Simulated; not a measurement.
Reactions of `OB(O)[O][InH2]`.

Computed with an electronic-structure code on PBE0-D4/def2-TZVP structures; ΔE is electronic, products minus reactants. CBS: MP2 limit from def2 TZ/QZ plus the TZ coupled-cluster correction, frozen cores. Elements past krypton have def2 core potentials. For Br, In, Te outer-core shells are correlated without core-valence functions, which leaves a few kJ/mol of doubt a bond. Scalar relativity is left out up to krypton. One conformer a species, not always the lowest. Close contacts that the SMILES don't draw, and that count in the energies: In···O 2.43 Å in `OB(O)[O][InH2]`.

(1) Order these by ΔE at CCSD(T)/CBS, lowest first. (An estimate is asked.)
A. `OB(O)[O][InH2]` + `CC[TeH]` → `CC[Te]B(O)O` + `[OH][InH2]`
B. `OB(O)[O][InH2]` + `[CH3][Al]([CH3])[OH]` → `[CH3][Al]([CH3])[O]B(O)O` + `[OH][InH2]`
C. `OB(O)[O][InH2]` + HBr → `OB(O)Br` + `[OH][InH2]`

Largest T1 diagnostic: 0.017, for `[OH][InH2]`.

Results:

(1) B (+23.2 kJ/mol), C (+79.3 kJ/mol), A (+112.0 kJ/mol).

Wall times of runs on species here: PBE0-D4/def2-TZVP vibrational analysis (6 runs), 3.5 s to 4.7 min each. They ran on 2 to 4 threads of AMD EPYC 7R13 or Arm Neoverse V2 (where recorded). Some shared hosts; development build.
